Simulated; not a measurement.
Reactions of `C=CN[SiH2][AlH2]`.

Program: an electronic-structure code. Geometries: PBE0-D4/def2-TZVP. ΔE: electronic, gas phase. CCSD(T)/CBS adds triple-zeta CCSD(T) − MP2 to the extrapolated MP2 energy (def2 sets, frozen cores). This one scheme is used for every species. Functionals use def2-TZVPP. Each species was taken in one conformer, which may not be the lowest.

| reaction | CCSD(T)/CBS(def2) (kcal/mol) |
| --- | --- |
| `C=CN[SiH2][AlH2]` + `[NH2][AlH2]` → `[AlH2][NH][AlH2]` + `C=CN[SiH3]` | -12.1 |
| `C=CN[SiH2][AlH2]` + CH₃SH → `C[S][AlH2]` + `C=CN[SiH3]` | -16.0 |
| `C=CN[SiH2][AlH2]` + `BCOC` → `BCO[SiH2][AlH2]` + `C=CNC` | 3.7 |
| `C=CN[SiH2][AlH2]` + `BB(C)F` → `CB(F)[SiH2][AlH2]` + `BNC=C` | -16.7 |
| `C=CN[SiH2][AlH2]` + H₂S → `C=CN[SiH2]S` + `[AlH3]` | ? |
| `C=CN[SiH2][AlH2]` + CH₄ → `C=CN[SiH2]C` + `[AlH3]` | 13.0 |
| `C=CN[SiH2][AlH2]` + `O[SiH2]O` → `O[SiH2][O][AlH2]` + `C=CN[SiH3]` | -27.3 |
| `C=CN[SiH2][AlH2]` → `N=[CH][AlH][CH2][SiH3]` | ? |
| `C=CN[SiH2][AlH2]` → `C=C([SiH3])[NH][AlH2]` | ? |
| `C=CN[SiH2][AlH2]` + `[SiH3][SiH2]Cl` → `C=C[SiH2][SiH2]Cl` + `N[SiH2][AlH2]` | 4.0 |

(1) Fill in the missing values. (Estimate.)

Largest T1 diagnostic: 0.016, for `C=CN[SiH2][AlH2]`.

## Answers

(1) The program gave: `C=CN[SiH2][AlH2]` + H₂S → `C=CN[SiH2]S` + `[AlH3]`: -3.9 kcal/mol; `C=CN[SiH2][AlH2]` → `N=[CH][AlH][CH2][SiH3]`: +15.3 kcal/mol; `C=CN[SiH2][AlH2]` → `C=C([SiH3])[NH][AlH2]`: 0.0 kcal/mol.

Wall times of runs on species here: PBE0-D4/def2-TZVP vibrational analysis (18 runs), 1.7 s to 3.5 min each. They ran on 2 to 4 threads of various AMD EPYC, Arm Neoverse and Intel Xeon processors (where recorded), plus one NVIDIA H100 GPU for one of the runs. Some shared hosts and GPUs; development build.
